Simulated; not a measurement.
Input (RI-MP2/aug-cc-pVQZ): A basis named .json is the Basis Set Exchange file of that set.

Input:
```yaml
crystal:
  periodic: [false, false, false]
  atoms:
    - {symbol: O, position_ang: [0.72648472, -0.37165007, 0.01184410]}
    - {symbol: O, position_ang: [-0.57788575, 0.41299156, -0.01217155]}
    - {symbol: H, position_ang: [-1.18879170, -0.33073200, 0.00261956]}
basis:
  gaussian:
    orbitals: aug-cc-pVQZ
    fitting: {mean_field: def2-universal-jkfit, correlation: aug-cc-pVQZ-RIFIT.json}
total_charge: -1
magnetization: {spin_polarized: false}
correlation: {method: mp2, electrons: outside_noble_gas}
```

End of the output:

```
integrals: 0.11 GiB planned
172 factors; integrals over basis functions are off by at most 2.3e0 eV
416 factors; integrals over basis functions are off by at most 6.1e-1 eV
mean field: 0.36 GiB planned
mean field evaluation 1: about -4086.1293 eV, gradient 2.9e1 eV
mean field evaluation 2: about -4087.3171 eV, gradient 1.9e1 eV
mean field evaluation 4: about -4087.8656 eV, gradient 1.8e0 eV
mean field evaluation 8: about -4087.8798 eV, gradient 2.2e-6 eV
mean field -4087.87978679 eV, -150.2268112999 hartree, gradient 2.2e-6 eV, S^2 0.000000; 0 other end points of the search recorded, 0 dependent functions left out
2 core orbitals not correlated
reference -4087.87978679 eV, -150.2268112999 hartree; 7, 7 occupied and 197, 197 virtual orbitals, 416 factors
second order -15.08415206 eV of doubles, -0.00000000 eV of singles
Total energy: -4102.96393885 eV, -150.7811436638 hartree
```
